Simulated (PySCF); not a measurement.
**Simulated characterisation data**

How the numbers were obtained: B3LYP/pcJ-1 coupling constants (spin–dipole term left out of most H,H and C,H couplings), shielding tensors at PBE0/pcSseg-1 (GIAO), geometry: GFN2-xTB, in PySCF (a single conformation, in vacuum, no relativistic terms, averaged over atoms made equivalent by symmetry, fast rotation or ring inversion).

δ = σ(ref) − σ, references computed at the same level: $^{1}$H (31.72 ppm), $^{13}$C (186.93 ppm) vs TMS. Multiplet labels drop J under 1 Hz and among equivalent protons, and merge close values. Unscaled 3J(H,H) run several per cent high. Splittings of carbon signals by F and P are missing where no couplings were computed. Where no couplings were computed, multiplicities follow the n + 1 count of equivalent neighbours, and m marks all less simple cases (inequivalent or close neighbours, rings, F or P nearby). One-bond C–F couplings are unscaled and too large by tens of Hz. Shifts are as computed. Against solution values, carbons near 30 ppm lie about +3 ppm off and those near 130 ppm about +5 ppm; carbons on Cl a further +6 ppm. Of 1211 compounds with measured shifts, 218 miss one by over three times the rms of a fit or turn the order of signals round; such compounds aren't used in these exercises. Carbons bonded to Cl come out too deshielded.

Compound 1 (C8H6ClO2P). $^{1}$H NMR (600 MHz, computed): δ 11.41 (m, 1H), 10.20 (m, 1H), 7.96 (m, 1H), 3.11 (s, 3H). $^{13}$C{$^{1}$H} NMR (computed): δ 199.3 (CH), 197.6 (CH), 196.4 (C), 179.4 (C), 154.7 (C), 145.9 (CH), 137.0 (C), 28.8 (CH3). Structure: SMILES c1(C)cc(C=O)pc(Cl)c1C=O.

Compound 2 (C5H9F). $^{1}$H NMR (600 MHz, computed): δ 2.09 (d of sept, J = 15.5, 1.6 Hz, 3H), 1.77 (dq, J = 4.1, 1.8 Hz, 3H), 1.65 (dq, J = 3.4, 1.4 Hz, 3H). $^{13}$C{$^{1}$H} NMR (computed): δ 160.3 (C, d, J = 306.0 Hz), 114.8 (C, d, J = 16.9 Hz), 19.8 (CH3, d, J = 1.9 Hz), 18.0 (CH3, d, J = 9.5 Hz), 17.1 (CH3, d, J = 30.7 Hz). Structure: `CC(C)=C(C)F`.

Compound 3 (C5H12O2Si). $^{1}$H NMR (600 MHz, computed): δ 5.07 (m, 1H), 4.42 (m, 2H), 4.19 (m, 2H), 2.20 (m, 1H), 1.28 (m, 1H), 1.09 (t, 3H), 0.40 (m, 2H). $^{13}$C{$^{1}$H} NMR (computed): δ 67.3, 36.7, 10.4, 7.0. Structure: `CC[SiH]1OCCCO1`.

Wall times: B3LYP/pcJ-1 indirect spin-spin coupling (15 atoms), 48 s; PBE0/pcSseg-1 NMR shielding (3 runs, 15 to 20 atoms), 14 to 77 s each. They ran on one thread of Arm Neoverse N1 or Arm Neoverse V2 (where recorded). This isn't a like-for-like benchmark. Some hosts were shared with other jobs.
